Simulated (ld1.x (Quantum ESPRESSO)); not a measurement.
**Md (Z = 101): ultrasoft pseudisation with PW91, scalar-relativistic reference atom.**

The input file (ld1.x (Quantum ESPRESSO) 7.5):

```
&input
   title='Md', zed=101., rel=1, dft='PW91', iswitch=3,
   config='[Rn] 5f13 6d1 7s1 7p0',
   nld=4, rlderiv=4.30, eminld=-7.0, emaxld=5.0, deld=0.02
 /
 &inputp
   pseudotype=3, tm=.true., lloc=-1, rcloc=1.70,
   nlcc=.true., new_core_ps=.true., rcore=0.70,
   which_augfun='PSQ', rmatch_augfun_nc=.true.,
   file_pseudopw='Md.UPF', file_wfcaegen='ae.wfc', file_wfcncgen='nc.wfc', file_beta='beta', file_chi='chi', file_wfcusgen='us.wfc'
 /
8
6S  1  0   2.00   0.00  1.65  2.20  0.0
7S  2  0   1.00   0.00  1.65  2.20  0.0
6P  2  1   6.00   0.00  2.20  2.50  0.0
7P  3  1   0.00   0.00  2.20  2.50  0.0
6D  3  2   1.00   0.00  3.10  3.95  0.0
6D  3  2   0.00   0.30  3.10  3.95  0.0
5F  4  3  13.00   0.00  1.05  1.15  0.0
5F  4  3   0.00   0.05  1.05  1.15  0.0
 &test
   configts(1)='5f13 6s2 6p6 6d1 7s1 7p0'
 /
```

Command:

```bash
ld1.x < Md.in > Md.out
```

Resulting log (shortened: banner, matrices, multipoles, cross overlaps and the repeated all-electron block are left out):

```
Program LD1 v.7.5
     --------------------------- All-electron run ----------------------------

     Md
     scalar relativistic calculation

     atomic number is101.00
     dft =PW91   lsd =0 sic =0 latt =0  beta=0.20 tr2=1.0E-14
     Exchange-correlation= PW91
                           (   1   4   2   2   0   0   0)
     mesh =1299 r(mesh) = 100.47204 a.u. xmin = -7.00 dx = 0.01250
     1 Ry =  13.60569312 eV, c = 137.03599908

     n l     nl                  e(Ry)          e(Ha)          e(eV)
     1 0     1S 1( 2.00)    -10782.4472     -5391.2236   -146702.6684
     2 0     2S 1( 2.00)     -2091.9691     -1045.9846    -28462.6899
     2 1     2P 1( 6.00)     -1668.2083      -834.1042    -22697.1309
     3 0     3S 1( 2.00)      -543.2134      -271.6067     -7390.7944
     3 1     3P 1( 6.00)      -428.2186      -214.1093     -5826.2105
     4 0     4S 1( 2.00)      -145.4852       -72.7426     -1979.4267
     4 1     4P 1( 6.00)      -108.1428       -54.0714     -1471.3575
     3 2     3D 1(10.00)      -343.7054      -171.8527     -4676.3505
     5 0     5S 1( 2.00)       -33.4966       -16.7483      -455.7450
     5 1     5P 1( 6.00)       -21.5014       -10.7507      -292.5416
     4 2     4D 1(10.00)       -75.9383       -37.9692     -1033.1934
     6 0     6S 1( 2.00)        -4.5804        -2.2902       -62.3194
     5 2     5D 1(10.00)       -10.4245        -5.2123      -141.8328
     4 3     4F 1(14.00)       -43.5775       -21.7888      -592.9025
     6 1     6P 1( 6.00)        -1.8808        -0.9404       -25.5894
     5 3     5F 1(13.00)        -0.4188        -0.2094        -5.6975
     6 2     6D 1( 1.00)        -0.0518        -0.0259        -0.7044
     7 0     7S 1( 1.00)        -0.3246        -0.1623        -4.4168
     7 1     7P 1( 0.00)        -0.0813        -0.0407        -1.1066

     final scf error:  9.4E-15 reached in  31 iterations

     Etot =  -71312.926318 Ry,  -35656.463159 Ha, -970261.791180 eV

     Ekin =   88193.157367 Ry,   44096.578684 Ha, 1199929.034685 eV
     Encl = -184551.783201 Ry,  -92275.891601 Ha,-2510954.927540 eV
     Eh   =   26173.876901 Ry,   13086.938451 Ha,  356113.736954 eV
     Exc  =   -1128.177384 Ry,    -564.088692 Ha,  -15349.635280 eV

     normalization and overlap integrals

     s(1S/1S) =  1.000000  <r> =   0.0118  <r2> =    0.0002  r(max) =   0.0067
     s(2S/2S) =  1.000000  <r> =   0.0494  <r2> =    0.0029  r(max) =   0.0412
     s(2P/2P) =  1.000000  <r> =   0.0475  <r2> =    0.0028  r(max) =   0.0368
     s(3S/3S) =  1.000000  <r> =   0.1278  <r2> =    0.0188  r(max) =   0.1176
     s(3P/3P) =  1.000000  <r> =   0.1346  <r2> =    0.0211  r(max) =   0.1237
     s(4S/4S) =  1.000000  <r> =   0.2743  <r2> =    0.0849  r(max) =   0.2618
     s(4P/4P) =  1.000000  <r> =   0.3003  <r2> =    0.1023  r(max) =   0.2858
     s(3D/3D) =  1.000000  <r> =   0.1231  <r2> =    0.0177  r(max) =   0.1013
     s(5S/5S) =  1.000000  <r> =   0.5551  <r2> =    0.3444  r(max) =   0.5339
     s(5P/5P) =  1.000000  <r> =   0.6320  <r2> =    0.4483  r(max) =   0.5974
     s(4D/4D) =  1.000000  <r> =   0.3102  <r2> =    0.1106  r(max) =   0.2893
     s(6S/6S) =  1.000000  <r> =   1.2268  <r2> =    1.6846  r(max) =   1.1161
     s(5D/5D) =  1.000000  <r> =   0.7292  <r2> =    0.6040  r(max) =   0.6686
     s(4F/4F) =  1.000000  <r> =   0.2995  <r2> =    0.1041  r(max) =   0.2460
     s(6P/6P) =  1.000000  <r> =   1.5893  <r2> =    2.8623  r(max) =   1.3804
     s(5F/5F) =  1.000000  <r> =   1.0910  <r2> =    1.4987  r(max) =   0.8064
     s(6D/6D) =  1.000000  <r> =   4.5255  <r2> =   27.9280  r(max) =   2.4532
     s(7S/7S) =  1.000000  <r> =   3.7849  <r2> =   16.3863  r(max) =   3.1108
     s(7P/7P) =  1.000000  <r> =   6.5823  <r2> =   51.0476  r(max) =   5.0651

     ------------------------ End of All-electron run ------------------------

     --------------------- Generating US pseudopotential ---------------------

      Generating local potential from pseudized AE potential:
      Matching radius rcloc =   1.7000

      Local pseudo, rcloc= 1.707 Estimated cut-off energy=     8.69 Ry

      Computing core charge for nlcc:

       r > 0.70 : true rho core
      Core charge pseudized with two Bessel functions
      Integrated core pseudo-charge :  29.32
      Wfc-us  6S rcutus= 2.192  Estimated cut-off energy=    11.90 Ry
      Wfc-us  7S rcutus= 2.192  Estimated cut-off energy=    24.05 Ry
      Wfc-us  6P rcutus= 2.484  Estimated cut-off energy=    13.83 Ry
      Wfc-us  7P rcutus= 2.484  Estimated cut-off energy=    25.35 Ry
      Wfc-us  6D rcutus= 3.994  Estimated cut-off energy=     7.09 Ry
      Wfc-us  6D rcutus= 3.994  Estimated cut-off energy=    10.72 Ry
      Wfc-us  5F rcutus= 1.144  Estimated cut-off energy=   119.85 Ry
      Wfc-us  5F rcutus= 1.144  Estimated cut-off energy=   121.60 Ry

     Q pseudized with Bessel functions
     Expected ecutrho=     544.1031 due to l1=  2   l2=  3

     ------------------- End of pseudopotential generation -------------------

     Computing logarithmic derivative in   4.27870
     Computing logarithmic derivative in   4.27870
     Computing the partial wave expansion
     R is outside the sphere for l=    0 j= 0.00
     R is outside the sphere for l=    0 j= 0.00
     R is outside the sphere for l=    1 j= 0.00
     R is outside the sphere for l=    1 j= 0.00
     R is outside the sphere for l=    2 j= 0.00
     R is outside the sphere for l=    2 j= 0.00
     R is outside the sphere for l=    3 j= 0.00
     R is outside the sphere for l=    3 j= 0.00

     ---------------------- Testing the pseudopotential ----------------------

     Md
     scalar relativistic calculation

     atomic number is101.00   valence charge is 23.00
     dft =PW91   lsd =0 sic =0 latt =0  beta=0.20 tr2=1.0E-14
     mesh =1299 r(mesh) = 100.47204 xmin = -7.00 dx = 0.01250

     n l     nl             e AE (Ry)        e PS (Ry)    De AE-PS (Ry)
     4 3     5F   1(13.00)       -0.41876       -0.41875       -0.00002
     1 0     6S   1( 2.00)       -4.58039       -4.58037       -0.00002
     2 1     6P   1( 6.00)       -1.88079       -1.88077       -0.00002
     3 2     6D   1( 1.00)       -0.05177       -0.05177       -0.00000
     2 0     7S   1( 1.00)       -0.32463       -0.32463       -0.00000
     3 1     7P   1( 0.00)       -0.08133       -0.08133       -0.00000

     eps = 7.0E-15  iter = 11

     Etot =  -71312.926318 Ry,  -35656.463159 Ha, -970261.791180 eV
     Etotps =  -595.748557 Ry,    -297.874278 Ha,   -8105.572045 eV

     Ekin =     203.314194 Ry,     101.657097 Ha,    2766.230533 eV
     Encl =   -1130.090879 Ry,    -565.045439 Ha,  -15375.669695 eV
     Ehrt =     470.312969 Ry,     235.156485 Ha,    6398.933932 eV
     Ecxc =    -180.052652 Ry,     -90.026326 Ha,   -2449.741129 eV
     (Ecc =    -105.215358 Ry,     -52.607679 Ha,   -1431.527873 eV)
     Epseu=      40.767810 Ry,      20.383905 Ha,     554.674314 eV

     ---------------------- End of pseudopotential test ----------------------
```

Note: ghost state, extra bound levels that the all-electron valence spectrum of the same l lacks: d at -9.5 eV (p not tested). A true bound ghost makes a file unfit for plane-wave use. Its overlap operator is not positive definite in a basis up to 400 Ry (lowest eigenvalue p -0.13), so the file is unfit for use: the generalised eigenproblem breaks down once the basis is large enough, and its test numbers describe a broken file.

Generation and configuration tests took about 2.9 s on one core of a shared server CPU.
